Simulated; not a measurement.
Pu LXVI, configuration [Ar] 3d10 4s1 (the NIST ground configuration). Calculated with a radial shooting solver on a logarithmic mesh with Libxc functionals: Dirac Kohn-Sham, relativistic LDA (MacDonald-Vosko exchange, VWN5 correlation), spin-unpolarised, spherical densities, finite nucleus; Fermi nuclear charge, rms radius 5.8948 fm.

Unscreened Slater integrals over Kohn-Sham orbitals (cm^-1). Large and small components are both included.

\begin{tabular}{lr}
integral & value \\ \hline
F0(4s1/2,4s1/2) & 714140 \\
F0(4s1/2,3d5/2) & 887540 \\
G2(4s1/2,3d5/2) & 89112 \\
F0(4s1/2,3d3/2) & 894630 \\
G2(4s1/2,3d3/2) & 87271 \\
F0(4s1/2,3p3/2) & 869080 \\
G1(4s1/2,3p3/2) & 93748 \\
F0(3d5/2,3d5/2) & 1499400 \\
F2(3d5/2,3d5/2) & 773000 \\
F4(3d5/2,3d5/2) & 499500 \\
F0(3d5/2,3d3/2) & 1528200 \\
F2(3d5/2,3d3/2) & 781390 \\
G2(3d5/2,3d3/2) & 756480 \\
G4(3d5/2,3d3/2) & 488440 \\
F0(3d5/2,3p3/2) & 1391300 \\
F2(3d5/2,3p3/2) & 662830 \\
G1(3d5/2,3p3/2) & 694690 \\
G3(3d5/2,3p3/2) & 466850 \\
F0(3d3/2,3d3/2) & 1559400 \\
F2(3d3/2,3d3/2) & 792680 \\
F0(3d3/2,3p3/2) & 1413900 \\
F2(3d3/2,3p3/2) & 659030 \\
G1(3d3/2,3p3/2) & 672540 \\
G3(3d3/2,3p3/2) & 451710 \\
F0(3p3/2,3p3/2) & 1329700 \\
F2(3p3/2,3p3/2) & 657700 \\
\end{tabular}

Timing: the calculation behind this took 0.07 s on one thread (processor not recorded).
